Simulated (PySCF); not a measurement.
**Molecular orbitals of AtBr**

PBE0 at R = 2.569 Å; basis At cc-pVTZ-PP with ECP60, Br cc-pVTZ-PP with ECP10; scalar-relativistic core potentials; PySCF 2.14. State: ³Π (triplet), unpaired electrons σ ↑, π ↑, a second solution, started from another occupation. Only the outer orbitals are listed, counted within each symmetry, core potentials removing the inner ones.

| spin | orbital | occ. | ε (eV) | on At (%) | main shells (%) |
| --- | --- | --- | --- | --- | --- |
| α | 7σ | 1 | -23.53 | 49 | 49 Br s, 48 At s |
| α | 8σ | 1 | -21.41 | 51 | 50 At s, 48 Br s |
| α | 9σ | 1 | -11.36 | 43 | 55 Br p, 41 At p |
| α | 5π | 1 | -10.02 | 48 | 52 Br p, 48 At p |
| α | 5π | 1 | -9.42 | 40 | 60 Br p, 39 At p |
| α | 6π | 1 | -8.34 | 53 | 52 At p, 47 Br p |
| α | 6π | 1 | -7.64 | 61 | 60 At p, 39 Br p |
| α | 10σ | 1 | -5.75 | 60 | 56 At p, 40 Br p |
| α | 11σ | 0 | 2.47 | 97 | 90 At s |
| α | 7π | 0 | 4.78 | 80 | 79 At d, 19 Br d |
| α | 7π | 0 | 5.19 | 79 | 78 At d, 20 Br d |
| β | 7σ | 1 | -22.58 | 46 | 52 Br s, 44 At s |
| β | 8σ | 1 | -20.22 | 55 | 54 At s, 45 Br s |
| β | 9σ | 1 | -10.13 | 44 | 54 Br p, 41 At p |
| β | 5π | 1 | -9.08 | 37 | 63 Br p, 36 At p |
| β | 5π | 1 | -8.64 | 33 | 66 Br p, 31 At p |
| β | 6π | 1 | -7.22 | 64 | 64 At p, 36 Br p |
| β | 6π | 0 | -5.39 | 68 | 68 At p, 32 Br p |
| β | 10σ | 0 | -2.87 | 60 | 59 At p, 41 Br p |
| β | 11σ | 0 | 2.84 | 96 | 90 At s |

**Question.** Which are the highest filled and the lowest empty level, where do they sit, and how wide is the gap?

**Answer.** Highest filled α 10σ at -5.75 eV (in %: 56 At p, 40 Br p); lowest empty β 6π at -5.39 eV (in %: 68 At p, 32 Br p); the gap at PBE0 is 0.36 eV.

| Property | Result |
| --- | --- |
| bond order (Mayer) | 0.97 |
| ⟨S²⟩ | 2.005 |
| charge on At (Mulliken, basis-dependent) | 0.18 |
| charge on At (Löwdin, basis-dependent) | 0.15 |
| dipole moment (positive dipole means At(−)Br(+)) | -1.44 D |

These are scalar-relativistic numbers at best; spin–orbit coupling would shift them, the dissociation energy most.
